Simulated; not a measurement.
Start from `CO[Si](O)(O)O` and change one atom or group to get `O[Si](O)(O)[O][AlH2]`.

PBE0-D4/def2-TZVP geometries, multiplicity 1. Each molecule was computed in one conformer, which needn't be the lowest.

```json
{"property": "size of the dipole moment (B3LYP/def2-TZVPP) / D", "`CO[Si](O)(O)O`": "0.24"}
{"property": "HOMO energy (PBE0/def2-TZVPP) / eV", "`CO[Si](O)(O)O`": "-8.29"}
{"property": "HOMO energy (PBE/def2-TZVPP) / eV", "`CO[Si](O)(O)O`": "-6.64"}
{"property": "LUMO energy (ωB97M-V/def2-TZVPP) / eV", "`CO[Si](O)(O)O`": "1.87"}
{"property": "HOMO–LUMO gap (PBE/def2-TZVPP) / eV", "`CO[Si](O)(O)O`": "6.18"}
{"property": "LUMO energy (B3LYP/def2-TZVPP) / eV", "`CO[Si](O)(O)O`": "0.04"}
```

Question: Give the same properties after the change, and the shifts. (Estimate.)

Answer: Computed: 
```csv
property,`O[Si](O)(O)[O][AlH2]`,shift
size of the dipole moment (B3LYP/def2-TZVPP) / D,1.08,0.84
HOMO energy (PBE0/def2-TZVPP) / eV,-8.30,-0.01
HOMO energy (PBE/def2-TZVPP) / eV,-6.90,-0.26
LUMO energy (ωB97M-V/def2-TZVPP) / eV,0.51,-1.36
HOMO–LUMO gap (PBE/def2-TZVPP) / eV,5.05,-1.13
LUMO energy (B3LYP/def2-TZVPP) / eV,-1.31,-1.35
```

The zero-point energy changes by -63.6 kJ/mol with -3 modes. Dipoles are sizes alone; their direction can turn.

B3LYP here is the variant with VWN-RPA as its local correlation; programs differ in this.

Positive LUMOs are unbound, so they and the gaps depend on the basis.

Wall-clock times of runs on species here (11 to 12 atoms): PBE0-D4/def2-TZVPP single point (2 runs), 3.4 to 7 s each; B97M-V/def2-TZVPP single point (2 runs), 11 to 12 s each; PBE0-D4/def2-TZVP relaxation (2 runs), 25 s to 3.8 min each; PBE0-D4/def2-TZVP vibrational analysis (2 runs), 3.2 to 6 min each. They ran on 4 threads of AMD EPYC or Arm Neoverse V2. The hosts were shared, so the times are rough. The program was a development build.
